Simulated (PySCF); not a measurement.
Point-charge models of Co(CCH)(CO)4 (`C#[C][Co](<-[C-]#[O+])(<-[C-]#[O+])(<-[C-]#[O+])<-[C-]#[O+]`) against its computed dipole.

Coordinates (PBE0-D3(BJ)/def2-SVP, Å) and charges (e) from the PBE0/pcSseg-1 (pcSseg-2 on Co) density (PySCF):

| atom | x | y | z | Mulliken | IAO | Hirshfeld | ESP-fitted |
| --- | --- | --- | --- | --- | --- | --- | --- |
| Co1 | 0.018 | -0.003 | -0.514 | -1.2578 | +0.7102 | +0.1747 | -1.2600 |
| C2 | 0.024 | -0.020 | 1.374 | +0.4002 | -0.3426 | -0.1989 | +0.1360 |
| C3 | 0.018 | -0.033 | 2.593 | -0.4760 | -0.2777 | -0.1495 | -0.5312 |
| H4 | 0.016 | -0.045 | 3.667 | +0.0527 | +0.1935 | +0.0874 | +0.3202 |
| C5 | 0.011 | 0.004 | -2.298 | +0.4991 | +0.1496 | +0.1109 | +0.5349 |
| O6 | 0.007 | 0.008 | -3.434 | -0.1817 | -0.2072 | -0.0819 | -0.2162 |
| C7 | 1.809 | 0.012 | -0.327 | +0.4943 | +0.1333 | +0.1057 | +0.5734 |
| O8 | 2.930 | 0.025 | -0.138 | -0.1771 | -0.2084 | -0.0868 | -0.2356 |
| C9 | -0.895 | 1.534 | -0.306 | +0.5005 | +0.1327 | +0.1059 | +0.5760 |
| O10 | -1.474 | 2.491 | -0.107 | -0.1768 | -0.2082 | -0.0866 | -0.2369 |
| C11 | -0.886 | -1.548 | -0.324 | +0.4998 | +0.1332 | +0.1059 | +0.5771 |
| O12 | -1.462 | -2.508 | -0.134 | -0.1770 | -0.2085 | -0.0868 | -0.2375 |

Q: What dipole does each set of charges give (1 e·Å = 4.803 D), and what does the density give?

A: The full density gives (-0.01, 0.01, -1.51) D, 1.51 D in size; dipole vectors point from the negative to the positive end.

```tsv
scheme	μx	μy	μz	size (D)	share of the full size (%)	angle to the full dipole (°)
Mulliken	-0.06	0.05	-3.73	3.73	248	0
IAO	0.04	0.01	-2.53	2.53	168	1
Hirshfeld	0.00	0.02	-2.27	2.27	151	1
ESP-fitted	-0.01	0.01	-1.52	1.52	101	0
```

Q: Which set comes closest?

A: Length of the difference vector: ESP-fitted 0.01 D, Hirshfeld 0.76 D, IAO 1.03 D, Mulliken 2.23 D. Closest: ESP-fitted. The schemes that divide the density aren't constrained to reproduce the dipole.

Q: What is left for the Hirshfeld atoms' own dipoles?

A: The shares of the density sum to the whole, so what Σ q r misses lies in dipoles about the nuclei. The atomic dipoles sum to (-0.01, 0.01, -1.51) − (0.00, 0.02, -2.27) = (-0.01, -0.01, 0.76) D, 0.76 D in size.

Q: With the origin at the mean of the coordinates, (0.010, -0.007, 0.004) Å, which are the largest single terms, by size, of the ESP-fitted dipole along the direction of the full one?

A: C3 +6.60, C5 +5.91, H4 -5.63, O6 -3.57, Co1 -3.14 D; all 12 atoms together +1.52 D. The single terms depend on the origin, their sum doesn't.

Q: Give the size of the full dipole in other units.

A: 1.51 D = 0.593 au = 0.314 e·Å = 5.02 × 10⁻³⁰ C·m.

Isolated species at its PBE0-D3(BJ)/def2-SVP geometry, gas phase.

The PBE0/pcSseg-1 Co:pcSseg-2 NMR shielding run behind this (12 atoms in its input) needed 83 s on one thread of Intel Xeon 6975P-C, with a peak memory of 1.4 GiB. The host was shared with other jobs.
